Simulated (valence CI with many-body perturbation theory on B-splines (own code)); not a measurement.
**Bk75+: magnetic and hyperfine properties of the levels**

Level of theory: relativistic CI+MBPT: four valence electrons over a frozen Dirac-Fock core [Ar], radial functions for each j: 7 s, 7 p, 8 d, 6 f, 4 g, 1 h, with the one-electron correlation potential Σ1, the two-electron term Σ2, the three-electron term Σ3, Breit, model QED; selected CI, second order for the rest, scaled by the run's own slope (own B-spline code, finite nucleus).

No measured spectrum was set against this ion. As an estimate, large intervals hold to a few tenths of a per cent, small ones and those within an open d or f shell to about a per cent. Excitations out of the core, of the other parity, are not computed and may begin above about 349 eV (a cautious bound); beyond it only levels of the ground parity were kept, without lifetimes. Only levels of the ground parity were solved; by the run's estimate the other parity begins above the list, which can be wrong where configurations are misplaced.

A/g_I is the dipole constant over the nuclear g factor μ/I (μ in nuclear magnetons, uniformly magnetised nucleus), B/Q the quadrupole constant per barn. Both hold the static response of the core; the bare values leave it out. Large factors of s and p1/2 electrons are usually good to 5 to 10 %; those of open d and f shells near neutrality can be off by tens of per cent, and small factors of p3/2, d and f electrons come from cancelling terms and can be off by a factor of two or in sign, in half-filled shells by more. B is blank for J = 1/2, where it vanishes, and for nearly pure S terms. Energies count from the lowest level. Levels with J = 0 are left out.

Levels are named by their leading jj configuration (3d3/2^4 stands for four electrons in 3d with j = 3/2), which in mixed levels can hold well under half, so a name can repeat and another be missing. Letters in brackets count levels of one name in rising energy.

```tsv
Level	E (eV)	g	A/g_I (MHz)	A/g_I bare	B/Q (MHz/b)	B/Q bare
(3d3/2^3 3d5/2) J=1	247.36	1.481	-31600	-27500	44400	44300
(3d3/2^3 3d5/2) J=4	261.93	1.035	171000	172000	7250	6110
(3d3/2^3 3d5/2) J=2	269.85	1.152	118000	119000	197000	198000
(3d3/2^3 3d5/2) J=3	273.84	1.072	155000	157000	158000	158000
(3d3/2^2 3d5/2^2) J=2 [a]	505.47	1.340	22700	25800	81400	81600
(3d3/2^2 3d5/2^2) J=4 [a]	509.32	1.115	135000	137000	-74800	-75700
(3d3/2^2 3d5/2^2) J=3 [a]	513.25	1.186	100000	102000	33600	33600
(3d3/2^2 3d5/2^2) J=5	515.52	1.070	152000	154000	136000	136000
(3d3/2^2 3d5/2^2) J=6	518.20	1.049	164000	165000	177000	176000
(3d3/2^2 3d5/2^2) J=1	526.98	1.002	191000	192000	36100	36100
(3d3/2^2 3d5/2^2) J=3 [b]	528.07	1.018	182000	183000	20700	20700
(3d3/2^2 3d5/2^2) J=4 [b]	529.01	1.018	176000	177000	-32900	-32500
(3d3/2^2 3d5/2^2) J=2 [b]	532.97	1.051	162000	164000	94400	94600
(3d3/2^2 3d5/2^2) J=2 [c]	551.71	0.932	221000	221000	-22500	-22800
(3d3/2^2 3d5/2^2) J=4 [c]	558.70	1.154	117000	119000	261000	261000
(3d3/2^2 3d5/2^2) J=2 [d]	579.80	1.068	159000	160000	-135000	-135000
```

Timing: the calculation behind this needed 20 s of wall time on one thread of Intel Xeon at 2.3 GHz. The host was shared with other jobs, which can slow a run.
